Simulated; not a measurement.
All-electron atom: Fr4+ in [Hg] 6p3. Method: non-relativistic Kohn-Sham, LDA (Slater exchange, Perdew-Wang correlation), spin-unpolarised, spherical densities, point nucleus; relativity is left out, which matters for an element this heavy; computed with a radial shooting solver on a logarithmic mesh with Libxc functionals.

Normalised radial functions P(r) = r R(r), r in bohr:

r,4d
0.000678,0.0000
0.0009263,0.0000
0.001265,0.0000
0.001729,0.0001
0.002362,0.0002
0.003227,0.0006
0.004443,0.0015
0.00607,0.0036
0.008293,0.0086
0.01133,0.0201
0.01548,0.0455
0.02132,0.1008
0.02912,0.2061
0.03978,0.3891
0.05435,0.6575
0.07425,0.9477
0.1014,1.0659
0.1397,0.7098
0.1908,-0.2149
0.2607,-1.3010
0.3562,-1.7974
0.4866,-1.4188
0.6648,-0.6789
0.9155,-0.1783
1.251,-0.0243
1.709,-0.0014
2.334,0.0000
3.189,0.0000
4.357,0.0000
5.999,0.0000
8.196,0.0000
11.2,0.0000

4d: eigenvalue -605.94 eV, 1 radial node at r = 0.180 bohr, <r> = 0.395 bohr, 90 % of the charge inside 0.584 bohr.

The run behind this took 0.21 s of wall time on one thread (processor not recorded).
